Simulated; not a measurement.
`N=C(S)[TeH]` + SiH₄ → `N=C([SiH3])[TeH]` + H₂S  (formal exchange of groups at a C–S bond)

Computed with an electronic-structure code on PBE0-D4/def2-TZVP structures; ΔE is electronic, products minus reactants. CBS: MP2 limit from def2 TZ/QZ plus the TZ coupled-cluster correction, frozen cores. This one scheme is used for every species. DFT in def2-TZVPP. def2 core potentials past Kr. For Te outer-core shells are correlated without core-valence functions, which leaves a few kJ/mol of doubt a bond. Each species was taken in one conformer, which may not be the lowest.

| level | ΔE (kJ/mol) | difference from CCSD(T)/CBS |
| --- | --- | --- |
| PBE-D4 | -15.5 | 8.8 |
| r2SCAN-D4 | -16.8 | 7.5 |
| ωB97X-V | -20.0 | 4.3 |
| ωB97M-V | -22.5 | 1.8 |
| B2PLYP | -18.9 | 5.4 |
| PBE | -14.9 | 9.4 |
| r2SCAN | -16.4 | 7.9 |
| PBE0 | -17.9 | 6.4 |
| HF/def2-TZVPP | -24.4 | -0.1 |
| SCS-MP2/def2-TZVPP | -20.0 | 4.3 |
| CCSD(T)/def2-TZVPP | -24.0 | 0.3 |
| HF/def2-QZVPP | -24.9 | -0.6 |
| MP2/def2-QZVPP | -19.6 | 4.7 |
| HF/CBS(def2) | -25.0 | -0.7 |
| MP2/CBS(def2) | -19.5 | 4.8 |
| CCSD/CBS(def2) | -26.3 | -2.0 |
| CCSD(T)/CBS | -24.3 | 0 |

Largest T1 diagnostic among the species: 0.013.

From PBE to PBE0 (25 % exact exchange), in def2-TZVPP and without D4, ΔE moves by −3.0 kJ/mol.

CCSD(T)/CBS has its own doubt, a few kJ/mol and more with outer-core shells, so smaller differences from it don't rank the levels.

Wall-clock times of runs on species here (3 to 9 atoms): PBE-D4/def2-TZVPP single point (4 runs), 0.2 to 2.8 s each; CCSD(T)/def2-TZVPP single point (4 runs), 0.3 s to 2.1 min each. They ran on 2 to 4 threads of Arm Neoverse V1 or Arm Neoverse V2 (where recorded). Some hosts were shared, so the times are rough. The program was a development build.
